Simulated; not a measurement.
Program: an electronic-structure code.

input.yaml

```yaml
crystal:
  periodic: [false, false, false]
  atoms:
    - { symbol: In, position_ang: [-0.286249, 0.29914, 0.577836] }
    - { symbol: O, position_ang: [-0.593809, -1.062568, 2.043089] }
    - { symbol: H, position_ang: [-1.202553, -1.76215, 1.72437] }
    - { symbol: Cl, position_ang: [2.207596, 0.530254, -0.059669] }
    - { symbol: Cl, position_ang: [-1.706045, 0.741442, -1.271704] }
    - { symbol: O, position_ang: [0.333478, 2.06241, 1.730985] }
    - { symbol: Al, position_ang: [2.141712, 2.426043, 1.387992] }
    - { symbol: H, position_ang: [2.996363, 2.118776, 2.693913] }
    - { symbol: H, position_ang: [2.327588, 3.695685, 0.456145] }
    - { symbol: H, position_ang: [0.037818, 2.037669, 2.662843] }
basis:
  gaussian: { orbitals: def2-SVP }
hamiltonian:
  xc: blyp
neb:
  order_check: false
  images: 7
  f_tol: 0.05
  max_iterations: 8
  max_displacement: 0.02
  optimiser: lbfgs
  final_atoms:
    - { symbol: In, position_ang: [0.46596729, 0.19065017, 0.1531054] }
    - { symbol: O, position_ang: [-0.61549653, -0.42473303, 2.14533132] }
    - { symbol: H, position_ang: [-1.5839268, -0.28100088, 2.09517762] }
    - { symbol: Cl, position_ang: [2.05453991, -1.47753294, -0.41844587] }
    - { symbol: Cl, position_ang: [-1.41022321, 0.62408095, -1.25509763] }
    - { symbol: O, position_ang: [0.94710049, 1.63865759, 1.53561464] }
    - { symbol: Al, position_ang: [1.93200107, 3.05154506, 1.67435096] }
    - { symbol: H, position_ang: [2.78445325, 3.55473133, 0.42446408] }
    - { symbol: H, position_ang: [1.91432194, 3.78516555, 3.08545704] }
    - { symbol: H, position_ang: [-0.23283843, 0.4251372, 2.50584244] }
  initial_path:
    images:
      - { positions_ang: [[-0.286249, 0.29914, 0.577836], [-0.593809, -1.062568, 2.043089], [-1.202553, -1.76215, 1.72437], [2.207596, 0.530254, -0.059669], [-1.706045, 0.741442, -1.271704], [0.333478, 2.06241, 1.730985], [2.141712, 2.426043, 1.387992], [2.996363, 2.118776, 2.693913], [2.327588, 3.695685, 0.456145], [0.037818, 2.037669, 2.662843]] }
      - { positions_ang: [[-0.20723193, 0.2266729, 0.42748201], [-0.45498738, -0.79761145, 2.11116449], [-1.14162115, -1.39194836, 1.94935706], [2.20007813, 0.39894791, -0.34009806], [-1.79118965, 0.5625916, -1.27995341], [0.37688901, 2.07697802, 1.47914589], [2.04138741, 2.44883389, 1.52707412], [2.9086041, 1.93688418, 2.65374162], [2.2247869, 3.76945333, 0.94841787], [0.09918357, 1.85589898, 2.46946843]] }
      - { positions_ang: [[-0.12821487, 0.15420581, 0.27712801], [-0.31616577, -0.53265491, 2.17923998], [-1.08068929, -1.02174672, 2.17434411], [2.19256027, 0.26764183, -0.62052713], [-1.87633431, 0.3837412, -1.28820283], [0.42030002, 2.09154605, 1.22730677], [1.94106281, 2.47162478, 1.66615624], [2.8208452, 1.75499235, 2.61357024], [2.12198579, 3.84322165, 1.44069074], [0.16054914, 1.67412896, 2.27609386]] }
      - { positions_ang: [[-0.0491978, 0.08173871, 0.12677402], [-0.17734415, -0.26769836, 2.24731548], [-1.01975744, -0.65154508, 2.39933117], [2.1850424, 0.13633574, -0.90095619], [-1.96147896, 0.20489081, -1.29645224], [0.46371103, 2.10611407, 0.97546766], [1.84073822, 2.49441567, 1.80523837], [2.7330863, 1.57310053, 2.57339886], [2.01918469, 3.91698998, 1.9329636], [0.22191471, 1.49235893, 2.08271929]] }
      - { positions_ang: [[0.02981927, 0.00927162, -0.02357997], [-0.03852254, -0.00274181, 2.31539097], [-0.95882559, -0.28134344, 2.62431822], [2.17752454, 0.00502965, -1.18138526], [-2.04662361, 0.02604041, -1.30470166], [0.50712205, 2.1206821, 0.72362854], [1.74041362, 2.51720655, 1.94432049], [2.6453274, 1.3912087, 2.53322748], [1.91638359, 3.9907583, 2.42523647], [0.28328028, 1.31058891, 1.88934471]] }
      - { positions_ang: [[0.13885627, 0.05461626, 0.02059137], [-0.18276603, -0.10823962, 2.27287606], [-1.11510089, -0.2812578, 2.49203307], [2.14677838, -0.365611, -0.99065041], [-1.88752351, 0.17555054, -1.29230065], [0.61711666, 2.00017597, 0.92662507], [1.78831049, 2.65079118, 1.8768281], [2.68010886, 1.93208936, 2.00603663], [1.91586818, 3.93936012, 2.59029161], [0.1542506, 1.08922598, 2.04346915]] }
      - { positions_ang: [[0.24789328, 0.09996089, 0.06476271], [-0.32700953, -0.21373742, 2.23036115], [-1.27137619, -0.28117216, 2.35974792], [2.11603222, -0.73625164, -0.79991556], [-1.72842341, 0.32506068, -1.27989965], [0.72711127, 1.87966985, 1.12962159], [1.83620735, 2.78437581, 1.80933572], [2.71489033, 2.47297002, 1.47884578], [1.91535277, 3.88796193, 2.75534676], [0.02522093, 0.86786306, 2.19759358]] }
      - { positions_ang: [[0.35693029, 0.14530553, 0.10893406], [-0.47125303, -0.31923523, 2.18784624], [-1.4276515, -0.28108652, 2.22746277], [2.08528606, -1.10689229, -0.60918072], [-1.56932331, 0.47457081, -1.26749864], [0.83710588, 1.75916372, 1.33261812], [1.88410421, 2.91796043, 1.74184334], [2.74967179, 3.01385067, 0.95165493], [1.91483736, 3.83656374, 2.9204019], [-0.10380875, 0.64650013, 2.35171801]] }
      - { positions_ang: [[0.46596729, 0.19065017, 0.1531054], [-0.61549653, -0.42473303, 2.14533132], [-1.5839268, -0.28100088, 2.09517762], [2.05453991, -1.47753294, -0.41844587], [-1.41022321, 0.62408095, -1.25509763], [0.94710049, 1.63865759, 1.53561464], [1.93200107, 3.05154506, 1.67435096], [2.78445325, 3.55473133, 0.42446408], [1.91432194, 3.78516555, 3.08545704], [-0.23283843, 0.4251372, 2.50584244]] }
  n_images: 5
```

Run as:

```bash
$ dft run input.yaml --threads 4 --pin off --max-ram 5120MiB --backend cpu --events-out ev --progress --plain --runs-dir out
```

Does this input run?

The program refused the input.

```
Error: YAML parse error: error: line 47 column 3: unknown field `n_images`, expected one of images, spring, climbing, order_check, relax_end_points, f_tol, exx_force_gate, max_iterations, max_displacement, density_extrapolation, optimiser, initial_path, freeze_fraction, magnetization_jump, magnetization_bend, levels_near_fermi, parallel_images, constraints, final_atoms
  --> <input>:47:3
   |
45 |       - { positions_ang: [[0.35693029, 0.14530553, 0.10893406], [-0…
46 |       - { positions_ang: [[0.46596729, 0.19065017, 0.1531054], [-0.…
47 |   n_images: 5
   |   ^ unknown field `n_images`, expected one of images, spring, climbing, order_check, relax_end_points, f_tol, exx_force_gate, max_iterations, max_displacement, density_extrapolation, optimiser, initial_path, freeze_fraction, magnetization_jump, magnetization_bend, levels_near_fermi, parallel_images, constraints, final_atoms
```

Cost: the BLYP/def2-SVP path search behind this (10 atoms in its input) lasted 0.02 s of wall time on 4 threads of Arm Neoverse V2. The host was shared, so the time is rough. The program was a development build.
